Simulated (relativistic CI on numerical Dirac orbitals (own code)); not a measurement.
Radial Dirac CI calculation of No⁵⁺: levels, rates and radial parameters.

Command:

```sh
python run_levels.py task.json out
```

Input:

```
atom No  Z=102  charge=5  electrons=97
nucleus A=259  rms_radius_fm=5.8989
hamiltonian dirac-coulomb  breit=on  qed=on  c_scale=1
orbitals kli  potential=per-configuration
slater_scale 0.85
correlation p86
mixing on
configurations
  [Rn] 5f11
  [Xe] 4f14 5d10 5f13 6s2 6p4
  [Xe] 4f14 5d10 5f12 6s2 6p5
  [Xe] 4f14 5d10 5f11 6s2 6p5 6d
  [Rn] 5f10 7s
  [Rn] 5f10 7p
  [Xe] 4f14 5d10 5f11 6s2 6p5 7s
  [Xe] 4f14 5d10 5f11 6s 6p6 6d
  [Rn] 5f10 6f
  [Xe] 4f14 5d10 5f13 6p6
  [Xe] 4f14 5d10 5f13 6s 6p5
  [Xe] 4f14 5d10 5f12 6s 6p6
  [Rn] 5f9 7s2
end
```

Hardware: one thread of Neoverse-V2, on a shared host. Rates were computed among at most 200 levels.

How large is the problem, and how long does it take?

5960 determinants at the lowest M give 5960 levels; 125 SCF iterations in all; about 6.1 s of CPU and 0.25 GiB at the peak.
